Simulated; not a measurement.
Trial structure: Ge2H8Si (intended: SMILES [GeH3][SiH2][GeH3]), torsions set: H4-Ge1-Si2-Ge3 = -120 deg, Ge1-Si2-Ge3-H9 = 0 deg.

```xyz
11

Ge     1.5461     0.8931     0.7001
Si    -0.0815    -0.7481     0.6332
Ge    -1.4853    -0.3520    -1.1612
H      2.9452     0.2389     0.5692
H      1.3221     1.8839    -0.4706
H      1.4502     1.6542     2.0469
H     -0.8593    -0.7193     1.8807
H      0.5547    -2.0645     0.4776
H     -1.0141     0.9220    -1.9078
H     -2.9311    -0.1427    -0.6433
H     -1.4470    -1.5654    -2.1249
```
Charge 0, spin multiplicity 1.

Task: Describe the outcome of relaxing it with PBE-D3(BJ)/def2-TZVP, restricted as run.

Result: After 7 energy evaluations the energy has fallen by 11.49 kJ/mol and the intended bonds are there. The end point (C2v): saddle of order 2, 85i, 83i cm⁻¹. The set torsions now read -120, 0°. The lowest imaginary mode moves mainly H11, H10, H4, H6, H9. The symmetry of the start probably held the run here.
Pushed off the saddle, the structure relaxes by a further 6.31 kJ/mol and now the bonds are those of the previous point (now against before: another conformation, Ge–Si–Ge–H torsions 60/180° against 0/120°). The end point (C2v): minimum. The set torsions now read -180, 60°.

Final geometry:
```xyz
11

Ge     1.5286     0.9737     0.8363
Si     0.1562    -0.9227     0.3630
Ge    -1.6313    -0.3244    -1.1036
H      2.6961     0.6071     1.7846
H      2.1250     1.5425    -0.4739
H      0.6882     2.0878     1.5062
H     -0.4054    -1.4655     1.6415
H      0.9867    -1.9957    -0.2724
H     -1.0679     0.2278    -2.4354
H     -2.5068     0.7768    -0.4579
H     -2.5345    -1.5404    -1.4233
```

Bonds are judged by distance (1.2 times the sum of covalent radii, 1.32 for bridging hydrogen, 1.5 where pieces are held stiffly; atoms across a flat four-ring of two O, N, S or halogen bridges, and doubly bridged s-block atoms, are not joined).
